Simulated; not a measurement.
`[CH3][Ga]([F])[SH]` + H₂Se → `[F][Ga]([SH])[SeH]` + CH₄ at 400 K and 1 bar (ligand exchange at a Ga–C bond).

Isolated molecules relaxed with PBE0-D4/def2-TZVP; ΔE leaves out vibrations. CBS: MP2 limit from def2 TZ/QZ plus the TZ coupled-cluster correction, frozen cores. This one scheme is used for every species. For Ga, Se outer-core shells are correlated without core-valence functions, which leaves a few kJ/mol of doubt a bond. Scalar relativity is left out up to krypton. One conformer a species, not always the lowest.

| species | CCSD(T)/CBS energy (Eh) | H − E (kJ/mol) | S (J/(mol·K)) |
| --- | --- | --- | --- |
| `[CH3][Ga]([F])[SH]` | -2462.06172 | 156.2 | 390.9 |
| H₂Se | -2401.89790 | 49.4 | 229.5 |
| `[F][Ga]([SH])[SeH]` | -4823.53773 | 83.3 | 393.1 |
| CH₄ | -40.46206 | 131.3 | 197.2 |

H − E and S are ideal-gas, rigid-rotor, harmonic terms from PBE0-D4/def2-TZVP, for one conformer and one mirror image of each species. 1 Eh = 2625.50 kJ/mol, R = 8.31446 J/(mol·K).

**Question.** By hand: ΔE, ΔH, ΔS and ΔG.

**Answer.** ΔE = (-4823.53773) + (-40.46206) − (-2462.06172) − (-2401.89790) = -0.04017 Eh = -105.5 kJ/mol. Δ(H − E) = 83.3 + 131.3 − 156.2 − 49.4 = 9.0, so ΔH = -96.5 kJ/mol. ΔS = 393.1 + 197.2 − 390.9 − 229.5 = -30.1 J/(mol·K). ΔG = -96.5 − 400 × (-30.1)/1000 = -84.5 kJ/mol.

**Question.** By hand: the equilibrium constant, and the temperature at which ΔG would vanish if ΔH and ΔS stayed fixed.

**Answer.** log₁₀ K = −ΔG/(RT ln 10) = 11.0. ΔG = 0 at ΔH/ΔS = 3206 K, far beyond where these terms or the molecules hold.

ΔH outweighs TΔS. A doubt of 5 kJ/mol in ΔE shifts log₁₀ K by 0.7 here. Other conformers and mirror images would add mixing entropy, several J/(mol·K) or more a flexible species. Modes under 60 cm⁻¹, often nearly free rotors, make the harmonic entropy too high. These are equilibria of isolated gas molecules and say nothing of rates. Largest T1 diagnostic: 0.013 (customary marks: 0.02 for closed shells, 0.045 for open ones).

Wall times of runs on species here (3 to 8 atoms): PBE0-D4/def2-TZVP relaxation (4 runs), 0.85 to 90 s each on 2 to 4 threads, plus one NVIDIA H100 GPU for one of the runs; PBE0-D4/def2-TZVP vibrational analysis (4 runs), 1.7 to 93 s each on 2 to 4 threads, plus one NVIDIA H100 GPU for one of the runs. They ran on AMD EPYC 7R13 or Arm Neoverse V1 (where recorded). Some hosts and some GPUs were shared, and the program was a development build.
